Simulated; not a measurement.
Born–Oppenheimer molecular dynamics of ClF₂H₅O₂Si (11 atoms, charge 0, multiplicity 1). It starts at the highest image of a converged band. Of that band: Beside the main top the profile has a ripple of under 15 meV (maxima at images 2, 4), which may be a very shallow well or noise. A vibrational analysis at the climbing image gives one clearly imaginary mode, 168i cm⁻¹: a first-order saddle point.

Level of theory: UKS BHLYP/def2-SVP.

```json
{
  "ensemble": "NVE (velocity Verlet)",
  "time step": "0.5 fs",
  "steps asked": "200",
  "starting velocities drawn for": "100 K",
  "seed": "8317"
}
```

First frame:

```xyz
11
Properties=species:S:1:pos:R:3
Si -0.987 0.839 -0.623
Cl -1.013 -1.620 -0.505
F -0.581 0.669 -2.163
F -0.895 2.478 -0.548
H -2.357 0.679 -0.170
H 1.135 -0.395 0.637
O 0.383 0.705 0.421
H 0.686 -1.789 0.141
O 1.494 -1.409 0.667
H 0.730 1.586 0.579
H 1.405 -1.742 1.564
```

(1) What does the run give?

(2) What happens to the structure?

(3) How do temperature and energy run in time?

Results:

(1) The run went to its last step.

| Quantity | Value |
| --- | --- |
| steps done | 200 |
| time covered | 100 fs |
| mean temperature over the second half | 82 K |
| spread of the potential energy over the second half | 4.1 meV per atom |
| mean potential energy of the second half above the start | 1.9 meV per atom |

The conserved energy stayed within 0.051 meV per atom of its start (net change 0.016 meV per atom), so the integration is sound. A run of 0.1 ps of so small a system gives no equilibrium averages. The orbitals were unrestricted but ended closed-shell.

(2) Between its relaxed ends the band would form Cl2–H8, H6–O9 and break Si1–Cl2, H6–O7, H8–O9. These pairs go: Cl2–H8 1.83 → 2.25 Å, H6–O9 1.08 → 1.41 Å, Si1–Cl2 2.46 → 2.28 Å, H6–O7 1.35 → 1.05 Å, H8–O9 1.04 → 0.97 Å. In the last frame they stand as before the step (other bonds may differ from the relaxed reactants and products). It ends as ClF2H3OSi + H2O. Pairs count as bonded within 1.25 times the sum of covalent radii (0.12 Å more for H–H). Another seed would give other details.

(3) 
```csv
time (fs),T (K),potential energy less start (eV),conserved less start (meV/atom)
0,100,0.000,0.00
8,29,0.083,0.04
16,49,0.059,0.01
24,64,0.042,0.01
32,30,0.082,0.03
40,66,0.040,0.02
48,66,0.040,0.03
56,48,0.061,0.02
64,49,0.060,0.03
72,50,0.058,0.02
80,84,0.019,0.03
88,127,-0.031,0.02
96,141,-0.047,0.02
```

The run took 16 min on 4 threads of Arm Neoverse N1 (shared host), peak memory 0.41 GiB.
